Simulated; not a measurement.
A nudged elastic band was laid between two geometries of B₂BrClFH₃OSi (10 atoms, charge 0, multiplicity 1).

Level of theory: RKS B3LYP-D4/def2-SVP.

```json
{
 "movable images": "5",
 "climbing image": "yes",
 "spring": "5.0 eV/Å²",
 "optimiser": "quadratic models (default)",
 "start path": "IDPP",
 "force threshold": "0.05 eV/Å",
 "iteration limit": "47",
 "end points": "relaxed"
}
```

Initial state:

```xyz
10
Properties=species:S:1:pos:R:3
B -2.053 0.812 0.452
O -0.734 0.715 0.145
Si 0.346 -0.351 -0.535
Cl -0.453 -2.266 -0.528
Br 0.699 0.300 -2.642
B 2.133 -0.357 0.421
F 2.346 0.454 1.436
H -2.794 -0.121 0.249
H -2.435 1.851 0.933
H 3.029 -1.088 0.072
```

Final state:

```xyz
10
Properties=species:S:1:pos:R:3
B -2.026 0.789 0.477
O -0.780 0.719 -0.054
Si 0.335 -0.391 -0.591
Cl -0.414 -2.313 -0.375
Br 0.696 0.029 -2.753
B 2.100 -0.243 0.396
F 2.245 0.649 1.354
H -2.457 1.886 0.738
H -2.656 -0.222 0.682
H 3.039 -0.955 0.128
```

(1) Which bonds break or form, and what moves?

(2) What energy profile does the band end with?

(3) What is the geometry of the highest image?

(4) What are the harmonic wavenumbers there?

The band took 23 iterations and roughly 21 core-minutes.

Answers

(1) No bond is made or broken. The dihedral H9–B1–O2–Si3 changes from -178 to 0° by way of a nearly straight angle B1–O2–Si3 (up to 172°), not by a turn about the bond.

(2) The run converged. The highest image is number 3 of 0 to 6, 1.7 kcal/mol above the ends, which have the same energy within 2 meV. A vibrational analysis at the climbing image gives one clearly imaginary mode, 123i cm⁻¹: a first-order saddle point.

```json
{"image": "0", "path coordinate (Å)": "0.00", "energy (kcal/mol)": "0.0", "angle B1–O2–Si3 (°)": "140"}
{"image": "1", "path coordinate (Å)": "1.25", "energy (kcal/mol)": "0.0", "angle B1–O2–Si3 (°)": "137"}
{"image": "2", "path coordinate (Å)": "2.49", "energy (kcal/mol)": "-0.1", "angle B1–O2–Si3 (°)": "143"}
{"image": "3", "path coordinate (Å)": "3.75", "energy (kcal/mol)": "1.7", "angle B1–O2–Si3 (°)": "172"}
{"image": "4", "path coordinate (Å)": "4.28", "energy (kcal/mol)": "1.1", "angle B1–O2–Si3 (°)": "157"}
{"image": "5", "path coordinate (Å)": "4.82", "energy (kcal/mol)": "0.2", "angle B1–O2–Si3 (°)": "143"}
{"image": "6", "path coordinate (Å)": "5.36", "energy (kcal/mol)": "0.0", "angle B1–O2–Si3 (°)": "141"}
```

(3) 
```xyz
10
Properties=species:S:1:pos:R:3
B -2.109 0.790 0.347
O -0.939 0.214 0.000
Si 0.372 -0.675 -0.415
Cl 0.094 -2.611 0.270
Br 0.549 -0.726 -2.646
B 2.098 0.092 0.319
F 2.089 1.263 0.925
H -2.651 1.532 -0.439
H -2.574 0.556 1.439
H 3.153 -0.485 0.202
```

(4) 123i, 36, 57, 77, 118, 139, 141, 203, 237, 313, 445, 542, 637, 767, 802, 997, 1065, 1101, 1250, 1333, 1432, 2537, 2606, 2637 cm⁻¹.

Time of the run: 11 min on 2 threads of Arm Neoverse V1 (shared host), peak memory 0.44 GiB.
